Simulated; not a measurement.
Polarisability of neutral americium, [Rn] 5f7 7s2, at imaginary frequency. Method: scalar-relativistic Kohn-Sham, LDA (Slater exchange, Perdew-Wang correlation), spin-unpolarised, spherical densities, finite nucleus; Fermi nuclear charge, rms radius 5.9048 fm; computed with a radial shooting solver on a logarithmic mesh with Libxc functionals. Response by self-consistent Sternheimer equations with the Hartree and adiabatic LDA kernel, the relativistic mass of each level held fixed and spin-orbit coupling left out.

| w (hartree) | alpha1(iw) (bohr^3) |
|---|---|
| 0.00266 | 132.4 |
| 0.0143 | 131.0 |
| 0.0360 | 123.9 |
| 0.0697 | 105.9 |
| 0.118 | 78.52 |
| 0.186 | 51.72 |
| 0.280 | 32.38 |
| 0.413 | 20.40 |
| 0.605 | 13.18 |
| 0.892 | 8.567 |
| 1.35 | 5.341 |
| 2.12 | 3.025 |
| 3.59 | 1.465 |
| 6.94 | 0.5399 |
| 17.5 | 0.1188 |

Static values: alpha1 = 132.4 bohr^3 (19.62 angstrom^3; uncoupled 286.2). Recommended static value: 131 bohr^3 (Schwerdtfeger and Nagle, 2023 table).

Beside tabulated values, note that spin-unpolarised runs miss the spin-polarisation part of the exchange energy of open shells.

The run behind this took 1.3 s of wall time on one thread (processor not recorded).
